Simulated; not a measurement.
Species: the rutherfordium ion Rf+. Configuration: [Rn] 5f14 6d1 7s2. Method: Dirac Kohn-Sham, PBE, spin-unpolarised, spherical densities, finite nucleus; open shells are shared between the two j in proportion to 2j + 1; Fermi nuclear charge, rms radius 5.95 fm (estimated from 0.836 A^(1/3) + 0.57 fm); computed with a radial shooting solver on a logarithmic mesh with Libxc functionals. Some entries of the table are withheld. Estimate them.

orbital  occ.  eigenvalue (eV)  <1/r> (bohr^-1)  <r> (bohr)
1s1/2       2        -157129.3            155.8     0.01125
2s1/2       2        -30833.14            40.68     0.04625
2p1/2       2              (1)            40.87     0.03662
2p3/2       4              (2)            26.31     0.04863
3s1/2       2        -8082.242            14.53      0.1214
3p1/2       2              (3)            14.48      0.1130
3p3/2       4              (4)            10.61      0.1344
3d3/2       4        -5264.668            10.51      0.1151
3d5/2       6        -4947.193            9.848      0.1211
4s1/2       2        -2207.734            6.222      0.2612
4p1/2       2        -2002.896            6.125         (5)
4p3/2       4        -1530.879            4.803         (6)
4d3/2       4        -1209.311            4.632      0.2903
4d5/2       6        -1127.635            4.396      0.3016
4f5/2       6        -704.0307            4.168      0.2826
4f7/2       8        -680.8239            4.080      0.2879
5s1/2       2        -528.6116            2.844      0.5261
5p1/2       2        -441.5256            2.735      0.5391
5p3/2       4        -315.1000            2.222      0.6223
5d3/2       4        -187.9382            2.006      0.6732
5d5/2       6        -169.4752            1.909      0.7008
6s1/2       2         -84.9531            1.191       1.144
6p1/2       2         -57.8057            1.069       1.259
6p3/2       4         -37.2784           0.8451       1.531
5f5/2       6         -27.1956            1.428      0.9277
5f7/2       8         -24.2093            1.384      0.9574
7s1/2       2         -12.4637           0.4148       3.036
6d3/2     0.4         -10.0813           0.5458       2.353
6d5/2     0.6          -8.9717           0.5054       2.530

Answer. 
(1) 2p1/2 eigenvalue (eV): -29923.80
(2) 2p3/2 eigenvalue (eV): -22732.21
(3) 3p1/2 eigenvalue (eV): -7650.692
(4) 3p3/2 eigenvalue (eV): -5941.656
(5) 4p1/2 <r> (bohr): 0.2575
(6) 4p3/2 <r> (bohr): 0.2977

Cost: the calculation behind this took 0.19 s on one thread (processor not recorded).
